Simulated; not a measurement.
Po I, 84 electrons, occupied as [Xe] 4f14 5d9 6s2 6p4 7p1 (not the ground configuration). All-electron calculation, scalar-relativistic Kohn-Sham, PBEsol, spin-polarised, spherical densities, point nucleus; open shells are filled with parallel spins first (spin-orbit coupling, left out, can overturn this in heavy ions). Program: a radial shooting solver on a logarithmic mesh with Libxc functionals.

Unscreened Slater integrals over Kohn-Sham orbitals (eV). They are taken over the spin-up orbitals. Empty in this configuration: 7s.

F0(7p,7p): 2.9516
F2(7p,7p): 1.6580
F0(7p,6p): 3.7049
F2(7p,6p): 0.66794
G0(7p,6p): 0.10909
G2(7p,6p): 0.14474
F0(7p,6s): 3.7521
G1(7p,6s): 0.19468
F0(7p,5d): 3.8159
F2(7p,5d): 0.27229
G1(7p,5d): 0.061668
G3(7p,5d): 0.057986
F0(7p,7s): 3.3409
G1(7p,7s): 1.7973
F0(6p,6p): 9.8025
F2(6p,6p): 5.3275
F0(6p,6s): 10.851
G1(6p,6s): 6.6777
F0(6p,5d): 12.080
F2(6p,5d): 3.8212
G1(6p,5d): 1.3487
G3(6p,5d): 1.1864
F0(6p,7s): 5.1837
G1(6p,7s): 0.49353
F0(6s,6s): 12.493
F0(6s,5d): 14.782
G2(6s,5d): 2.9018
F0(6s,7s): 5.3036
G0(6s,7s): 0.19220
F0(5d,5d): 21.275
F2(5d,5d): 11.204
F4(5d,5d): 7.5352
F0(5d,7s): 5.4798
G2(5d,7s): 0.17729
F0(7s,7s): 4.1364

Derived for the open shells (J is the average intra-shell exchange parameter used in DFT+U). 5d: Racah B = F2/49 - 5 F4/441 = 0.1432 eV, C = 35 F4/441 = 0.5980 eV, C/B = 4.18, F4/F2 = 0.673, J = (F2 + F4)/14 = 1.339 eV. 6p: J = F2/5 = 1.066 eV. 7p: J = F2/5 = 0.3316 eV.

Timing: the calculation behind this took 0.35 s (wall time) on one thread (processor not recorded).
